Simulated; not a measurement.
Two isomers of C2H6BN: A = `BCN=C`, B = `CN1BC1`.

Program: an electronic-structure code. Geometries: PBE0-D4/def2-TZVP. ΔE: electronic, gas phase. CCSD(T)/CBS is the MP2 limit (def2-TZVPP, def2-QZVPP) plus CCSD(T) − MP2 in def2-TZVPP, frozen cores. DFT in def2-TZVPP. B3LYP here is the variant with VWN-RPA as its local correlation; programs differ in this. One conformer a species, not always the lowest.

(1) Which is lower in electronic energy at CCSD(T)/CBS, and by how much? (Best estimate.)

(2) Give E(B) − E(A) in kJ/mol with ωB97M-V, HF/def2-TZVPP, CCSD(T)/def2-TZVPP, r2SCAN-D4, B3LYP-D4, PBE-D4, CCSD(T)/def2-SVP. (Best estimate.)

(3) Does the order hold for the free energy at 298.15 K (harmonic terms from PBE0-D4)? (Estimate.)

Largest T1 diagnostic: 0.013.

## Answers

(1) Computed: B, by 64.0 kJ/mol.

(2) Computed: ωB97M-V -70.0, HF/def2-TZVPP -36.3, CCSD(T)/def2-TZVPP -59.8, r2SCAN-D4 -73.3, B3LYP-D4 -61.9, PBE-D4 -78.7, CCSD(T)/def2-SVP -72.7. None reverses the order clearly.

(3) The calculation gave: Yes: G(B) − G(A) = -51.0 kJ/mol, for one conformer each.

In def2-TZVPP, CCSD(T) changes the Hartree–Fock value by −23.4 kJ/mol (the triples alone add −1.3 kJ/mol) and MP2 changes it by −36.6 kJ/mol. From r2SCAN to r2SCAN0 (25 % exact exchange), in def2-TZVPP and without D4, E(B) − E(A) moves by −4.1 kJ/mol.

Wall times of runs on species here (10 atoms): PBE0-D4/def2-TZVPP single point (2 runs), 2.2 to 2.8 s each; B3LYP-D4/def2-TZVPP single point (2 runs), 3.4 to 4.5 s each; MP2/def2-QZVPP single point (2 runs), 23 to 26 s each; PBE0-D4/def2-TZVP vibrational analysis (2 runs), 1.7 to 2.1 min each. They ran on 2 threads of Arm Neoverse V1 or Arm Neoverse V2. The hosts were shared, and the program was a development build.
